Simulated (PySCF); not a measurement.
## A parent and its derivatives

Theory: TDDFT B3LYP/def2-SVPD, vertical, gas phase, core orbitals frozen in the response in PySCF. Geometries: PBE0-D3(BJ)/def2-SVP; one conformer of each isolated species. Triplets are in the Tamm–Dancoff approximation. 'Strongest' means the level of largest summed f among the lowest 15 singlets; it needn't be the same kind of state in each. Atoms past krypton carry core potentials; spin–orbit coupling is left out.

Parent: Cu(NCMe)Cl (`CC#[N]->[Cu][Cl]`), with lowest singlet excitation energy 4.22 eV, S1–T1 gap 0.19 eV, oscillator strength of the strongest level 0.22, HOMO–LUMO gap 5.16 eV, mean static polarisability 73.5 au. Its spectrum: 294 nm (f 0.000); 291 nm (f 0.000 summed over 2 states); 281 nm (f 0.021 summed over 2 states); 261 nm (f 0.221); 250 nm (f 0.015 summed over 2 states).

Shifts from the parent:

| change | SMILES | Δ S1 (eV) | Δ S1−T1 (eV) | Δ f (strongest) | Δ gap (eV) | Δ α (au) |
| --- | --- | --- | --- | --- | --- | --- |
| anion: Cl to SeMe | CC#[N]->[Cu][Se]C | -1.50 | -0.15 | -0.13 | -1.72 | +38.1 |
| anion: Cl to SH | CC#[N]->[Cu][SH] | -0.96 | -0.14 | -0.13 | -1.13 | +13.6 |
| anion: Cl to I | CC#[N]->[Cu][I] | -0.47 | -0.08 | -0.04 | -0.68 | +27.2 |
| anion: Cl to CN | CC#[N]->[Cu][C]#N | +0.17 | +0.02 | -0.07 | +0.24 | -2.1 |
| anion: Cl to Me | CC#[N]->[Cu][CH3] | -0.76 | -0.02 | -0.18 | -0.82 | +3.7 |
| anion: Cl to H | [H][Cu]<-[N]#CC | -0.63 | +0.03 | -0.06 | -0.65 | -7.8 |
| anion: Cl to NCS | CC#[N]->[Cu][N]=C=S | -0.95 | -0.11 | +0.04 | -1.29 | +38.3 |
| anion: Cl to NH2 | CC#[N]->[Cu][NH2] | -1.20 | -0.07 | -0.15 | -1.31 | +0.5 |

(1) Predict the same shifts for this change: anion: Cl to vinyl (`C=[CH][Cu]<-[N]#CC`).

## Answers

(1) Δ lowest singlet excitation energy -0.71 eV, Δ S1–T1 gap 0.00 eV, Δ oscillator strength of the strongest level -0.14, Δ HOMO–LUMO gap -0.78 eV, Δ mean static polarisability +16.0 au. Spectrum: 353 nm (f 0.011); 352 nm (f 0.010); 316 nm (f 0.000); 304 nm (f 0.052); 294 nm (f 0.036). S1 falls most with anion: Cl to SeMe (-1.50 eV), and it rises most with anion: Cl to CN (+0.17 eV). S1 is simply the lowest singlet of each species and needn't be the same kind of state throughout. Over these 9 changes the shifts of S1 and of the HOMO–LUMO gap correlate with r = 0.99.

Time and hardware: 10 timed runs behind this (TDDFT B3LYP/def2-SVPD; inputs of 8 to 12 atoms) took 12 to 72 s of wall time each (median 33 s), on one thread of various Arm Neoverse and Intel Xeon processors (where recorded). Some hosts were shared, so the times are rough.
